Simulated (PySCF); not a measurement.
A PySCF script (with the pyscf-properties extension) for the NMR shieldings of `C#CC[AsH]B(C)C`, C5H10AsB, on a GFN2-xTB geometry:

```python
import basis_set_exchange as bse
import numpy as np
from pyscf import gto, dft
from pyscf.prop import nmr

atoms = """
C     3.270130   -0.150117    0.817467
C     2.542530    0.030974   -0.117707
C     1.647519    0.268665   -1.218155
As    0.227439    1.622137   -0.724683
B    -1.065379    0.357714    0.184050
C    -2.595947    0.414344   -0.188482
C    -0.577150   -0.616870    1.316016
H     3.920472   -0.324774    1.621907
H     1.175236   -0.669483   -1.523256
H     2.212824    0.669245   -2.065888
H    -0.459242    1.507745   -2.071514
H    -3.260245    0.035360    0.586898
H    -2.761100   -0.209626   -1.070216
H    -2.926805    1.417363   -0.464954
H    -0.596904   -0.062082    2.258187
H     0.452100   -0.956654    1.190771
H    -1.212478   -1.489935    1.459648
"""
names = dict.fromkeys(["C", "As", "B", "H"], "pcSseg-1")
basis = {el: gto.basis.parse(bse.get_basis(n, elements=[el], fmt="nwchem")) for el, n in names.items()}
mol = gto.M(atom=atoms, basis=basis, charge=0, verbose=0)
mf = dft.RKS(mol, xc="PBE0")
mf.grids.level = 2
mf.grids.alignment = dft.numint.BLKSIZE   # the property module wants whole blocks of grid points
mf.conv_tol = 1e-9
mf.kernel()

calc = nmr.RKS(mf)   # GIAO
C = mf.mo_coeff
Co = C[:, mf.mo_occ > 0]
resp = mf.gen_response(singlet=True, hermi=2)
def vind(x):   # induced exchange potential for any number of trial vectors
    d = np.einsum("pi,xij,qj->xpq", C, 2 * x.reshape(-1, C.shape[1], Co.shape[1]), Co, optimize=True)
    return np.einsum("xpq,pi,qj->xij", resp(d - d.transpose(0, 2, 1)), C, Co, optimize=True).ravel()
mo1, _ = nmr.rhf.solve_mo1(calc, with_cphf=vind)
sigma = calc.kernel(mo1)
for i, s in enumerate(sigma):   # ppm
    print("%2d %-2s %9.2f" % (i, mol.atom_pure_symbol(i), np.trace(s) / 3))
```

Problem. What does it print?

Solution. 
```
 0 C     111.42
 1 C      97.38
 2 C     178.66
 3 As   1605.48
 4 B      -6.72
 5 C     166.10
 6 C     167.14
 7 H      30.22
 8 H      28.91
 9 H      29.39
10 H      28.16
11 H      30.33
12 H      30.68
13 H      30.07
14 H      30.79
15 H      28.96
16 H      30.29
```

These numbers come from an equivalent density-fitted implementation of the same equations, which agrees with the script to about 0.01 ppm for H and up to a few tenths of a ppm for heavy atoms, so last digits may differ.

Relativistic effects, spin–orbit coupling among them, are left out; they matter for As and for the light atoms bonded to it.

Size and cost of the density-fitted run: 193 basis functions, 62 s wall time on 1 thread of an Arm Neoverse N1, shared host; peak memory 0.99 GiB.
